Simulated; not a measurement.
Harmonic frequencies (cm⁻¹) at PBE0-D4/def2-TZVP from the program: 71, 84, 139, 167, 210, 234, 367, 420, 422, 475, 604, 715, 854, 876, 1554, 1963, 3553, 3662.

Each molecule was computed in one conformer, which needn't be the lowest.

Question: Which molecule is it?
A. `[NH2][Ge]1([I])[O][AlH]1`
B. `C=CBI`
C. `CSC(=O)O`
D. `FCC1=CS1`

Answer: A.

Wall-clock times of runs on species here: PBE0-D4/def2-TZVP vibrational analysis (4 runs), 2 to 3.6 min each. They ran on 2 to 4 threads of various Arm Neoverse and Intel Xeon processors (where recorded). Some shared hosts; development build.
